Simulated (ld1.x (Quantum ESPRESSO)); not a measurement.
## Cutoff test, Pu (Z = 94), PAW

| Property | Result |
| --- | --- |
| Element | Pu |
| Generator | ld1.x (Quantum ESPRESSO) 7.5 |
| Type | PAW |
| Functional | PBE |
| Relativity | scalar-relativistic |
| Frozen core | [Xe] 4f14 5d10 |
| Valence charge | 16 |
| Reference configuration | 5f6 6s2 6p6 6d0 7s0 7p0 (charge +2) |
| Partial waves | 6s (bound): rcut 1.80, rcutus 2.00 bohr; 7s (bound, empty): rcut 1.80, rcutus 2.00 bohr; 6p (bound): rcut 2.25, rcutus 2.75 bohr; 7p (bound, empty): rcut 2.25, rcutus 2.75 bohr; 6d (bound, empty): rcut 2.70, rcutus 3.30 bohr; 6d channel at -0.25 Ry: rcut 2.70, rcutus 3.30 bohr; 5f (bound): rcut 1.75, rcutus 2.00 bohr; 5f channel at -0.45 Ry: rcut 1.75, rcutus 2.00 bohr |
| Local potential | all-electron potential smoothed inside 3.05 bohr (lloc = -1) |
| Core correction | Bessel-smoothed model core inside 1.20 bohr |
| Augmentation charge | BESSEL, radius 1.30 bohr |

The pseudo-atom Hamiltonian at the reference potential is diagonalised in spherical Bessel functions j_l(qr) that vanish at 20 bohr, with q² up to the cutoff. All-electron valence levels (Ry): 6s -4.5873, 7s -1.0728, 6p -2.6267, 7p -0.7138, 6d -0.9661, 5f -1.1182.

Question: How do the lowest levels (Ry) of each channel move with the cutoff, and are there ghosts?

Answer:

```json
{"cutoff (Ry)": "8", "s #1": "-4.5498", "s #2": "-1.0671", "p #1": "-2.6187", "p #2": "-0.6770", "d #1": "-0.9647", "d #2": "-0.3726", "f #1": "-0.3503", "Σ f·Δε (mRy)": "4730.1"}
{"cutoff (Ry)": "15", "s #1": "-4.5868", "s #2": "-1.0724", "p #1": "-2.6264", "p #2": "-0.7115", "d #1": "-0.9660", "d #2": "-0.3740", "f #1": "-0.7168", "Σ f·Δε (mRy)": "2411.1"}
{"cutoff (Ry)": "25", "s #1": "-4.5872", "s #2": "-1.0727", "p #1": "-2.6266", "p #2": "-0.7137", "d #1": "-0.9661", "d #2": "-0.3740", "f #1": "-1.0832", "Σ f·Δε (mRy)": "210.6"}
{"cutoff (Ry)": "35", "s #1": "-4.5873", "s #2": "-1.0728", "p #1": "-2.6267", "p #2": "-0.7138", "d #1": "-0.9661", "d #2": "-0.3740", "f #1": "-1.1172", "Σ f·Δε (mRy)": "6.2"}
{"cutoff (Ry)": "50", "s #1": "-4.5873", "s #2": "-1.0728", "p #1": "-2.6267", "p #2": "-0.7138", "d #1": "-0.9661", "d #2": "-0.3740", "f #1": "-1.1179", "Σ f·Δε (mRy)": "2.1"}
{"cutoff (Ry)": "70", "s #1": "-4.5873", "s #2": "-1.0728", "p #1": "-2.6267", "p #2": "-0.7138", "d #1": "-0.9661", "d #2": "-0.3740", "f #1": "-1.1181", "Σ f·Δε (mRy)": "0.5"}
{"cutoff (Ry)": "400", "s #1": "-4.5873", "s #2": "-1.0728", "p #1": "-2.6267", "p #2": "-0.7138", "d #1": "-0.9661", "d #2": "-0.3740", "f #1": "-1.1182", "Σ f·Δε (mRy)": "0.0"}
```

Result: no extra level below or beside the all-electron valence levels (s, p, d, f tested); 10 mRy is reached at 35 Ry and 1 mRy at 55 Ry.

Test run stopped at test 3 of 7 (negative rho).

Cost: the run behind this took 3.2 s (wall time) on one thread (processor not recorded).
